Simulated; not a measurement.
Reactions of H5SbSi, SMILES `[SiH3][SbH2]`.

Calculated with an electronic-structure code (gas phase, PBE0-D4/def2-TZVP geometries, no zero-point term in ΔE). CCSD(T)/CBS adds triple-zeta CCSD(T) − MP2 to the extrapolated MP2 energy (def2 sets, frozen cores). This one scheme is used for every species. Functionals use def2-TZVPP. No spin–orbit coupling; open shells (•) take unrestricted orbitals. Elements past krypton have def2 core potentials. For Ga, Ge, Sb outer-core shells are correlated without core-valence functions, which leaves a few kJ/mol of doubt a bond. Scalar relativity is left out up to krypton. One conformer a species, not always the lowest.

| reaction | PBE0-D4 (eV) | CCSD(T)/CBS(def2) (eV) |
| --- | --- | --- |
| `[SiH3][SbH2]` + `CCOC(O)F` → `CC[O][SbH][SiH3]` + `OCF` | 0.03 | -0.13 |
| `[SiH3][SbH2]` + `COCS[SiH3]` → `[SiH3]OCS[SiH3]` + `[CH3][SbH2]` | -0.83 | -1.03 |
| `[SiH3][SbH2]` + `OB(Cl)CF` → `FCB(Cl)O[SiH3]` + `[SbH3]` | -0.52 | -0.65 |
| `[SiH3][SbH2]` + `S[CH2][GeH2][Cl]` → `SC[SiH2][SbH2]` + `[Cl][GeH3]` | -0.06 | -0.03 |
| `[SiH3][SbH2]` + `N[SiH](Cl)[GeH3]` → `Cl[SiH2][SbH2]` + `N[SiH2][GeH3]` | 0.25 | 0.24 |
| `[SiH3][SbH2]` + `NCSCO` → `OC[SiH2][SbH2]` + `NCS` | 0.01 | -0.02 |
| `[SiH3][SbH2]` + `C=N[SiH2]NC` → `C=N[SiH2][SbH2]` + `CN[SiH3]` | 0.14 | 0.14 |
| `[SiH3][SbH2]` → `[SbH2]`• + `[SiH3]`• | 2.61 | 2.74 |
| `[SiH3][SbH2]` + `F[Si]N([SiH3])[SiH3]` → `[F][SbH][SiH3]` + `[SiH]N([SiH3])[SiH3]` | 1.72 | 1.72 |
| `[SiH3][SbH2]` + `[OH][GaH2]` → `[GaH2][O][SbH2]` + SiH₄ | 0.47 | 0.32 |

Largest T1 diagnostic: 0.016, for `[GaH2][O][SbH2]`.

Wall-clock times of runs on species here (3 to 14 atoms): PBE0-D4/def2-TZVPP single point (30 runs), 0.35 to 8.5 s each on 2 to 4 threads, plus one NVIDIA H100 GPU for 2 of the runs; PBE0-D4/def2-TZVP vibrational analysis (20 runs), 2.1 s to 2.8 min each on 2 to 4 threads, plus one NVIDIA H100 GPU for one of the runs. They ran on various AMD EPYC, Arm Neoverse and Intel Xeon processors (where recorded). Some hosts and some GPUs were shared, so the times are rough. The program was a development build.
